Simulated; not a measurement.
Molecule: CaS, net charge 0, singlet state. SMILES: [S]=[Ca]

Atoms: Ca1, S2. Bonds: Ca1-S2.

Optimised bond lengths (Å) and angles (degrees) at several levels: HF/def2-TZVP with the program; SVWN5/def2-TZVP with the program; B3LYP-D3(BJ)/def2-TZVP with the program; wB97X-V/def2-TZVP with the program; MP2/def2-TZVP with the program. The MP2 run freezes 14 core orbitals, including the Ca 3s and 3p semicore, and correlates only the 4 occupied valence orbitals; leaving the semicore uncorrelated tends to lengthen bonds to calcium.

| coordinate | HF/def2-TZVP | SVWN5/def2-TZVP | B3LYP-D3(BJ)/def2-TZVP | wB97X-V/def2-TZVP | MP2/def2-TZVP |
|---|---|---|---|---|---|
| Ca1-S2 | 2.351 | 2.281 | 2.318 | 2.297 | ___ |

Fill in the missing entries.


- Ca1-S2, MP2/def2-TZVP: 2.385
